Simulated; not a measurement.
The bohrium ion Bh15+, configuration [Rn] 5f6 (the NIST ground configuration).

Calculated with a radial shooting solver on a logarithmic mesh with Libxc functionals: non-relativistic Kohn-Sham, TPSS, spin-polarised, spherical densities, point nucleus; open shells are filled with parallel spins first (spin-orbit coupling, left out, can overturn this in heavy ions); meta-GGA in the generalised Kohn-Sham scheme; relativity is left out, which matters for an element this heavy.

Energy parts (Ry):
| part | energy |
|---|---|
| total | -73315.9417 |
| kinetic | 73304.6280 |
| electron-nucleus | -171697.4769 |
| Hartree | 26162.5815 |
| exchange-correlation | -1085.6743 |

Orbitals (lengths in bohr, moments of r in powers of bohr; <r^-3> diverges for s and p1/2):
orbital  occ.  eigenvalue (Ry)      <r>  <r^-3>
1s down     1        -10132.63  0.01411       -
1s up       1        -10132.63  0.01411       -
2s up       1        -1832.230  0.05875       -
2s down     1        -1832.220  0.05875       -
2p up       3        -1781.871  0.04947   45060
2p down     3        -1781.865  0.04946   45060
3s up       1        -503.8199   0.1446       -
3s down     1        -503.6520   0.1445       -
3p up       3        -478.4542   0.1366   10540
3p down     3        -478.3002   0.1366   10540
3d up       5        -431.2112   0.1177    1949
3d down     5        -431.0964   0.1177    1950
4s up       1        -155.4063   0.3000       -
4s down     1        -155.3643   0.2999       -
4p up       3        -143.0671   0.2972    2941
4p down     3        -143.0164   0.2971    2942
4d up       5        -119.9735   0.2889   510.4
4d down     5        -119.9007   0.2887   510.3
4f up       7        -87.63523   0.2676   142.7
4f down     7        -87.50343   0.2676   142.6
5s up       1        -53.55662   0.5837       -
5s down     1        -53.09681   0.5832       -
5p up       3        -48.19306   0.5970   837.0
5p down     3        -47.72407   0.5966   839.9
5d up       5        -38.46949   0.6272   132.3
5d down     5        -37.98854   0.6273   132.5
5f up       6        -26.00482   0.6935   29.79
5f down     0        -25.53095   0.6962   29.70
6s up       1        -23.02877    1.095       -
6s down     1        -22.84899    1.103       -
6p up       3        -20.88759    1.144   243.8
6p down     3        -20.73352    1.152   237.2

The highest occupied level is 6p down at -282.09 eV. The configuration is held as typed, so some empty levels lie below it. The electron density at the nucleus is 8.891e+05 e/bohr^3. Summed over all electrons, <r^2> = 25.56 bohr^2, which gives a Langevin (diamagnetic) susceptibility term of -20.2 x 10^-6 cm^3/mol. The spin density at the nucleus is -0.493 e/bohr^3 (1s 0.012, 2s -0.961, 3s -2.812, 4s -0.892, 5s -3.302, 6s 7.462).

Cost: the run behind this needed 0.24 s of wall time on one thread (processor not recorded).
